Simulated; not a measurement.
The numbers below are computed, except where a source is named.
Rg, configuration [Rn] 5f14 6d10 7s1 (a chosen configuration; the ground configuration is not known).

Level of theory: Dirac Kohn-Sham, PBE, spin-unpolarised, spherical densities, finite nucleus; Fermi nuclear charge, rms radius 6.05 fm (estimated from 0.836 A^(1/3) + 0.57 fm) (a radial shooting solver on a logarithmic mesh with Libxc functionals).

Energy parts (hartree):
| part | energy |
|---|---|
| total | -46197.3917 |
| kinetic | 65257.2974 |
| electron-nucleus | -127313.3543 |
| Hartree | 16549.0321 |
| exchange-correlation | -690.3670 |

Orbitals (lengths in bohr, moments of r in powers of bohr; r(90%) holds 90 % of the orbital's charge):
| orbital | occ. | eigenvalue (hartree) | r(90%) | <r> | <1/r> | small-component weight |
|---|---|---|---|---|---|---|
| 1s1/2 | 2 | -6861.540 | 0.0190 | 0.009997 | 181.6 | 2.01e-01 |
| 2s1/2 | 2 | -1387.463 | 0.0662 | 0.04099 | 48.51 | 4.95e-02 |
| 2p1/2 | 2 | -1352.162 | 0.0559 | 0.03187 | 49.16 | 5.02e-02 |
| 2p3/2 | 4 | -973.6840 | 0.0735 | 0.04508 | 28.44 | 3.81e-02 |
| 3s1/2 | 2 | -370.4166 | 0.162 | 0.1085 | 17.03 | 1.74e-02 |
| 3p1/2 | 2 | -352.9378 | 0.154 | 0.1003 | 17.09 | 1.75e-02 |
| 3p3/2 | 4 | -261.6650 | 0.186 | 0.1239 | 11.58 | 1.39e-02 |
| 3d3/2 | 4 | -233.9985 | 0.165 | 0.1056 | 11.48 | 1.38e-02 |
| 3d5/2 | 6 | -218.2159 | 0.173 | 0.1120 | 10.64 | 1.30e-02 |
| 4s1/2 | 2 | -104.9370 | 0.334 | 0.2330 | 7.246 | 6.76e-03 |
| 4p1/2 | 2 | -96.36407 | 0.332 | 0.2284 | 7.176 | 6.69e-03 |
| 4p3/2 | 4 | -70.47402 | 0.391 | 0.2715 | 5.303 | 5.30e-03 |
| 4d3/2 | 4 | -57.06468 | 0.388 | 0.2630 | 5.135 | 5.07e-03 |
| 4d5/2 | 6 | -52.84035 | 0.404 | 0.2745 | 4.837 | 4.79e-03 |
| 4f5/2 | 6 | -35.23169 | 0.387 | 0.2539 | 4.622 | 4.43e-03 |
| 4f7/2 | 8 | -33.99427 | 0.394 | 0.2593 | 4.511 | 4.31e-03 |
| 5s1/2 | 2 | -26.71470 | 0.651 | 0.4622 | 3.340 | 2.54e-03 |
| 5p1/2 | 2 | -22.89909 | 0.667 | 0.4700 | 3.240 | 2.43e-03 |
| 5p3/2 | 4 | -15.55853 | 0.786 | 0.5552 | 2.514 | 1.87e-03 |
| 5d3/2 | 4 | -9.98304 | 0.849 | 0.5888 | 2.309 | 1.63e-03 |
| 5d5/2 | 6 | -8.93779 | 0.886 | 0.6146 | 2.186 | 1.52e-03 |
| 5f5/2 | 6 | -2.40765 | 1.09 | 0.7233 | 1.801 | 1.08e-03 |
| 5f7/2 | 8 | -2.19366 | 1.12 | 0.7411 | 1.753 | 1.04e-03 |
| 6s1/2 | 2 | -4.58390 | 1.34 | 0.9544 | 1.470 | 7.35e-04 |
| 6p1/2 | 2 | -3.23665 | 1.46 | 1.023 | 1.356 | 6.40e-04 |
| 6p3/2 | 4 | -1.76970 | 1.82 | 1.266 | 1.037 | 4.21e-04 |
| 6d3/2 | 4 | -0.30021 | 2.70 | 1.761 | 0.7435 | 2.18e-04 |
| 6d5/2 | 6 | -0.20012 | 3.03 | 1.944 | 0.6744 | 1.80e-04 |
| 7s1/2 | 1 | -0.30836 | 3.81 | 2.577 | 0.4980 | 9.51e-05 |

The highest occupied level is 6d5/2 at -5.446 eV. Summed over all electrons, <r^2> = 78.87 bohr^2, which gives a Langevin (diamagnetic) susceptibility term of -62.5 x 10^-6 cm^3/mol.

The calculation behind this took 0.2 s (wall time) on one thread (processor not recorded).
